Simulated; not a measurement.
Values are calculated unless marked as measured or tabulated.
Species: the livermorium ion Lv1.25+. Configuration: [Rn] 5f14 6d10 7s2 7p(up 1.75, down 1) (fractional occupations, a model configuration).

Code: a radial shooting solver on a logarithmic mesh with Libxc functionals. Model: scalar-relativistic Kohn-Sham, BLYP, spin-polarised, spherical densities, finite nucleus; Fermi nuclear charge, rms radius 6.12 fm (estimated from 0.836 A^(1/3) + 0.57 fm).

Energy parts (hartree):
| part | energy |
|---|---|
| total | -51646.5333 |
| kinetic | 70719.0838 |
| electron-nucleus | -139696.9031 |
| Hartree | 18063.6260 |
| exchange-correlation | -732.3401 |

Orbitals (lengths in bohr, moments of r in powers of bohr):
orbital  occ.  eigenvalue (hartree)       <r>   <1/r>      <r^4>
1s up       1             -7791.636  0.009132   206.4  4.917e-08
1s down     1             -7791.635  0.009132   206.4  4.917e-08
2s up       1             -1616.123   0.03842   48.67  5.822e-06
2s down     1             -1616.122   0.03842   48.67  5.822e-06
2p up       3             -1180.712   0.03966   32.97  7.697e-06
2p down     3             -1180.712   0.03966   32.97  7.697e-06
3s up       1             -437.5212    0.1009   17.13  0.0002096
3s down     1             -437.5210    0.1009   17.13  0.0002096
3p up       3             -321.9819    0.1118   12.93  0.0003325
3p down     3             -321.9817    0.1118   12.93  0.0003325
3d up       5             -257.1057    0.1037   11.54  0.0002725
3d down     5             -257.1055    0.1037   11.54  0.0002725
4s up       1             -127.8038    0.2150   7.455   0.003890
4s down     1             -127.8035    0.2150   7.455   0.003890
4p up       3             -90.49007    0.2447   5.903   0.006665
4p down     3             -90.48983    0.2447   5.903   0.006665
4d up       5             -65.85635    0.2530   5.255   0.008141
4d down     5             -65.85610    0.2530   5.255   0.008141
4f up       7             -43.68977    0.2392   4.881   0.007225
4f down     7             -43.68953    0.2392   4.881   0.007225
5s up       1             -34.86882    0.4216   3.546    0.05460
5s down     1             -34.86836    0.4216   3.546    0.05460
5p up       3             -22.32629    0.4927   2.844     0.1038
5p down     3             -22.32587    0.4927   2.844     0.1037
5d up       5             -13.22217    0.5530   2.436     0.1735
5d down     5             -13.22165    0.5530   2.436     0.1734
5f up       7              -4.98683    0.6400   2.020     0.3602
5f down     7              -4.98613    0.6400   2.020     0.3601
6s up       1              -7.38566    0.8410   1.650     0.8581
6s down     1              -7.38449    0.8411   1.650     0.8581
6p up       3              -3.83356     1.050   1.264      2.155
6p down     3              -3.83247     1.050   1.264      2.151
6d up       5              -1.33334     1.402  0.9237      7.829
6d down     5              -1.32978     1.399  0.9256      7.732
7s up       1              -1.14779     1.934  0.6666      25.47
7s down     1              -1.13739     1.929  0.6692      25.22
7p up    1.75              -0.51413     2.795  0.4472      117.6
7p down     1              -0.49964     2.808  0.4460      121.2

The highest occupied level is 7p down at -13.596 eV. The density falls to 0.001 e/bohr^3 at r = 4.44 bohr. The electron density at the nucleus is 5.919e+07 e/bohr^3 (large components only). Spin moment in Bohr magnetons: 0.75. The spin density at the nucleus is -43.73 e/bohr^3 (1s -1.75, 2s 0.86, 3s 0.55, 4s 0.14, 5s 0.44, 6s 0.12, 7s -44.08). Summed over all electrons, <r^2> = 78.40 bohr^2, which gives a Langevin (diamagnetic) susceptibility term of -62.1 x 10^-6 cm^3/mol.

The run behind this took 0.33 s (wall time) on one thread (processor not recorded).
